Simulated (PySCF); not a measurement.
Relative stability

The two ends of one reaction step of CH7FOSi, singlet (PBE0-D4/def2-TZVP).

A:

```xyz
11
angstrom
Si 0.5192 0.5837 0.3751
H 3.2967 -2.4631 1.0350
O -1.0433 0.1553 0.2917
C -1.9164 0.4623 -0.7749
H 0.6913 2.0130 0.0177
H 0.9869 0.2373 1.7295
H 2.9703 -2.0512 0.5045
F 1.3973 -0.2384 -0.6788
H -1.7795 -0.2410 -1.6009
H -2.9415 0.3826 -0.4109
H -1.7559 1.4804 -1.1473
```

B:

```
atom    x (Å)    y (Å)    z (Å)
 Si1   0.6611   0.1660   1.2317
  H2   1.6919  -0.5940   0.4427
  O3  -0.8514  -0.2750   0.8109
  C4  -1.4598   0.0287  -0.4296
  H5   0.9082   1.6108   0.9824
  H6   0.8459  -0.1853   2.6558
  H7   1.7154  -0.5877  -1.2387
  F8   1.5115  -0.5078  -2.1412
  H9  -0.9740  -0.5046  -1.2517
 H10  -2.5044  -0.2789  -0.3742
 H11  -1.4207   1.1032  -0.6383
```

Computed with PySCF 2.14 with density fitting (its default auxiliary sets; JK sets also for MP2 and CCSD(T)) (basis: def2-TZVPP); correlated methods freeze the cores. B3LYP uses VWN-RPA correlation.

**Question.** Which structure is lower at CCSD(T), and by how much? (An estimate is asked for; the value comes from the calculation.)

**Answer.** Computed: A, by 29.93 kcal/mol (electronic energy, against the other). By their contacts, A is a complex of CH₅FOSi ([CH3][O][SiH2][F]) + H₂ and B is a complex of CH₆OSi ([CH3][O][SiH3]) + HF.

All methods give the same order:

| method | E(B) − E(A) (kcal/mol) |
| --- | --- |
| SPW92 | 25.93 |
| PBE-D4 | 27.51 |
| r2SCAN-D4 | 31.08 |
| PBE0-D4 | 27.93 |
| B3LYP-D4 | 30.13 |
| BHLYP-D4 | 30.93 |
| wB97M-V | 30.53 |
| HF | 32.54 |
| MP2 | 31.00 |
| CCSD | 30.00 |
| CCSD(T) | 29.93 |

No T1 diagnostic of these runs exceeds 0.012.

Labels in which every atom is bracketed show which atoms are joined, not bond orders.

For scale, one of the runs: CCSD(T)/def2-TZVPP, 233 basis functions, launched by `OMP_NUM_THREADS=4 python run.py`. The run took 15 min on 4 CPU threads of an Arm Neoverse V2 (shared host), with 4.5 GiB of host memory at its peak.
